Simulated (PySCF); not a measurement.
ammonium with 1 NH3 (H₇N₂), SMILES N.[NH4+] (of its parts, which are bonded in the computed structure), charge +1, multiplicity 1.

Coordinates come from a PBE0-D3(BJ)/def2-TZVP optimisation. The geometry has at least one imaginary mode, so it is a saddle point at that level.

Computed with PBE0-D3(BJ)/def2-TZVP in PySCF.

No scaling factor is applied to the harmonic values.

Modes within 1.5 cm⁻¹ of each other (mostly degenerate sets) share a row, with their intensities summed.

Question: Give all harmonic wavenumbers and intensities. (An estimate is asked for; the answer gives what the named calculation found.)

Answer: 
```json
[
 {"mode": "1", "ν (cm⁻¹)": "482i", "IR (km/mol)": "3539.4", "moving atoms (share of kinetic energy)": "H 99 %"},
 {"mode": "2", "ν (cm⁻¹)": "42", "IR (km/mol)": "0.0", "moving atoms (share of kinetic energy)": "H 100 %"},
 {"mode": "3–4", "ν (cm⁻¹)": "424", "IR (km/mol)": "83.8", "moving atoms (share of kinetic energy)": "H 98 %"},
 {"mode": "5", "ν (cm⁻¹)": "562", "IR (km/mol)": "0.0", "moving atoms (share of kinetic energy)": "N 80 %, H 20 %"},
 {"mode": "6–7", "ν (cm⁻¹)": "651", "IR (km/mol)": "0.0", "moving atoms (share of kinetic energy)": "H 84 %, N 16 %"},
 {"mode": "8", "ν (cm⁻¹)": "1339", "IR (km/mol)": "0.0", "moving atoms (share of kinetic energy)": "H 83 %, N 17 %"},
 {"mode": "9", "ν (cm⁻¹)": "1362", "IR (km/mol)": "960.8", "moving atoms (share of kinetic energy)": "H 83 %, N 17 %"},
 {"mode": "10–11", "ν (cm⁻¹)": "1597", "IR (km/mol)": "285.9", "moving atoms (share of kinetic energy)": "H 90 %, N 10 %"},
 {"mode": "12–13", "ν (cm⁻¹)": "1656", "IR (km/mol)": "0.1", "moving atoms (share of kinetic energy)": "H 95 %"},
 {"mode": "14–15", "ν (cm⁻¹)": "1758", "IR (km/mol)": "0.4", "moving atoms (share of kinetic energy)": "H 100 %"},
 {"mode": "16", "ν (cm⁻¹)": "3467", "IR (km/mol)": "53.9", "moving atoms (share of kinetic energy)": "H 98 %"},
 {"mode": "17", "ν (cm⁻¹)": "3472", "IR (km/mol)": "0.0", "moving atoms (share of kinetic energy)": "H 98 %"},
 {"mode": "18–21", "ν (cm⁻¹)": "3574", "IR (km/mol)": "294.1", "moving atoms (share of kinetic energy)": "H 92 %, N 8 %"}
]
```
